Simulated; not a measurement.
All-electron atom: the hassium ion Hs+ in [Rn] 5f14 6d4.5 7s1 7p1.5 (fractional occupations, a model configuration). Method: scalar-relativistic Kohn-Sham, PBE, spin-unpolarised, spherical densities, finite nucleus; Fermi nuclear charge, rms radius 5.97 fm (estimated from 0.836 A^(1/3) + 0.57 fm); computed with a radial shooting solver on a logarithmic mesh with Libxc functionals.

Normalised radial functions P(r) = r R(r), r in bohr:

| r | 5d | 6s | 6d |
|---|---|---|---|
| 0.002728 | 0.0009 | 0.1786 | 0.0003 |
| 0.003201 | 0.0014 | 0.1809 | 0.0004 |
| 0.003756 | 0.0021 | 0.1795 | 0.0006 |
| 0.004408 | 0.0031 | 0.1736 | 0.0010 |
| 0.005173 | 0.0047 | 0.1619 | 0.0015 |
| 0.006071 | 0.0070 | 0.1434 | 0.0022 |
| 0.007124 | 0.0105 | 0.1171 | 0.0033 |
| 0.00836 | 0.0156 | 0.0822 | 0.0049 |
| 0.00989 | 0.0236 | 0.0361 | 0.0074 |
| 0.01161 | 0.0346 | -0.0160 | 0.0108 |
| 0.01362 | 0.0504 | -0.0740 | 0.0157 |
| 0.01598 | 0.0724 | -0.1341 | 0.0226 |
| 0.01876 | 0.1029 | -0.1902 | 0.0321 |
| 0.02201 | 0.1437 | -0.2345 | 0.0448 |
| 0.02583 | 0.1970 | -0.2571 | 0.0614 |
| 0.03031 | 0.2637 | -0.2481 | 0.0822 |
| 0.03557 | 0.3432 | -0.1993 | 0.1069 |
| 0.04174 | 0.4312 | -0.1082 | 0.1342 |
| 0.04898 | 0.5189 | 0.0185 | 0.1612 |
| 0.05748 | 0.5911 | 0.1613 | 0.1832 |
| 0.06746 | 0.6260 | 0.2875 | 0.1933 |
| 0.0798 | 0.5943 | 0.3572 | 0.1823 |
| 0.09364 | 0.4741 | 0.3246 | 0.1434 |
| 0.1099 | 0.2541 | 0.1794 | 0.0735 |
| 0.129 | -0.0523 | -0.0541 | -0.0229 |
| 0.1513 | -0.3974 | -0.3050 | -0.1299 |
| 0.1776 | -0.6997 | -0.4711 | -0.2204 |
| 0.2084 | -0.8594 | -0.4577 | -0.2623 |
| 0.2446 | -0.7922 | -0.2309 | -0.2290 |
| 0.287 | -0.4687 | 0.1446 | -0.1135 |
| 0.3368 | 0.0585 | 0.5136 | 0.0613 |
| 0.3952 | 0.6592 | 0.6922 | 0.2440 |
| 0.4638 | 1.1681 | 0.5623 | 0.3690 |
| 0.5443 | 1.4490 | 0.1408 | 0.3819 |
| 0.6439 | 1.4469 | -0.4480 | 0.2538 |
| 0.7556 | 1.2178 | -0.9330 | 0.0233 |
| 0.8867 | 0.8827 | -1.1891 | -0.2556 |
| 1.041 | 0.5535 | -1.1791 | -0.5182 |
| 1.221 | 0.2993 | -0.9694 | -0.7125 |
| 1.433 | 0.1381 | -0.6754 | -0.8105 |
| 1.682 | 0.0536 | -0.4008 | -0.8105 |
| 1.973 | 0.0171 | -0.2016 | -0.7313 |
| 2.316 | 0.0044 | -0.0850 | -0.6026 |
| 2.718 | 0.0009 | -0.0295 | -0.4546 |
| 3.189 | 0.0001 | -0.0082 | -0.3128 |
| 3.742 | 0.0000 | -0.0018 | -0.1943 |
| 4.427 | 0.0000 | -0.0003 | -0.1041 |
| 5.195 | 0.0000 | 0.0000 | -0.0502 |
| 6.097 | 0.0000 | 0.0000 | -0.0208 |
| 7.154 | 0.0000 | 0.0000 | -0.0072 |
| 8.396 | 0.0000 | 0.0000 | -0.0020 |
| 9.853 | 0.0000 | 0.0000 | -0.0004 |
| 11.56 | 0.0000 | 0.0000 | -0.0001 |

5d: eigenvalue -232.33 eV, 2 radial nodes at r = 0.126, 0.331 bohr, <r> = 0.637 bohr, 90 % of the charge inside 0.919 bohr. 6s: eigenvalue -118.61 eV, 5 radial nodes at r = 0.0111, 0.0479, 0.125, 0.271, 0.567 bohr, <r> = 1.02 bohr, 90 % of the charge inside 1.44 bohr. 6d: eigenvalue -17.228 eV, 3 radial nodes at r = 0.124, 0.320, 0.766 bohr, <r> = 1.89 bohr, 90 % of the charge inside 2.85 bohr.

Time and hardware: the calculation behind this took 0.26 s of wall time on one thread (processor not recorded).
